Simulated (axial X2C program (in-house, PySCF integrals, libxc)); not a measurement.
Which molecule has these constants?

Calculated with an axial X2C code built on PySCF integrals, spin-free (one-electron X2C) or two-component (2c: spin–orbit coupling with atomic mean-field Coulomb and Gaunt terms, which also bring small scalar terms), in Dyall basis sets with cores contracted in-house; open shells are unrestricted.

A two-component PBE0 calculation in a Dyall 3-zeta basis gave Re = 2.404 Å, ωe = 300.1 cm⁻¹, Ω = 0.

Problem. Which molecule is it?
A. GeBr⁺
B. GeI⁺
C. GeCl⁺
D. GeF⁺
E. GeAt⁺

Solution. B. The others have GeBr⁺ 2.200 Å and 368.0 cm⁻¹ (Ω = 0); GeCl⁺ 2.061 Å and 503.2 cm⁻¹ (Ω = 0); GeAt⁺ 2.511 Å and 250.7 cm⁻¹ (Ω = 0); GeF⁺ 1.672 Å and 804.6 cm⁻¹ (Ω = 0).

Each entry is the lowest single determinant of a limited PBE0 search at one distance. De goes to single-determinant-based atoms at the same level (for ions the charge split of lowest energy) and is withheld (n/a) where an atom does not fit its ground term or J level. Main or longest-lived isotopes. The functionals have no current term, which raises determinants with orbital currents.

Cost: 5 timed runs behind this (inputs of 2 atoms) took 3.2 to 11 s of wall time each (median 5 s), on one thread of Arm Neoverse V1 or Intel Xeon at 2.3 GHz (where recorded). Some hosts were shared, so the times are rough.
